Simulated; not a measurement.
Program: an electronic-structure code. Geometries: PBE0-D4/def2-TZVP. ΔE: electronic, gas phase. CCSD(T)/CBS adds triple-zeta CCSD(T) − MP2 to the extrapolated MP2 energy (def2 sets, frozen cores). This one scheme is used for every species. Functionals use def2-TZVPP. B3LYP here is the variant with VWN-RPA as its local correlation; programs differ in this. One conformer a species, not always the lowest.

Consider the substitution at a C–O bond: `O=COCF` + `OC[SiH2]O` → `O=CO[SiH2]CO` + `OCF`.

| species | B3LYP energy (Eh) |
| --- | --- |
| `O=COCF` | -328.44816 |
| `OC[SiH2]O` | -481.80915 |
| `O=CO[SiH2]CO` | -595.18853 |
| `OCF` | -215.07059 |

(1) Work out ΔE.

Largest T1 diagnostic among the species: 0.015.

## Answers

(1) ΔE = (-595.18853) + (-215.07059) − (-328.44816) − (-481.80915) = -0.00181 Eh = -4.8 kJ/mol. CCSD(T)/CBS gives -5.4 kJ/mol.

In def2-TZVPP, CCSD(T) changes the Hartree–Fock value by +4.5 kJ/mol (the triples alone add +0.9 kJ/mol) and MP2 changes it by +4.8 kJ/mol.

Wall-clock times of runs on species here: PBE0-D4/def2-TZVP vibrational analysis (2 runs), 24 s to 2.7 min each. They ran on 2 threads of Arm Neoverse V1 (where recorded). Some shared hosts; development build.
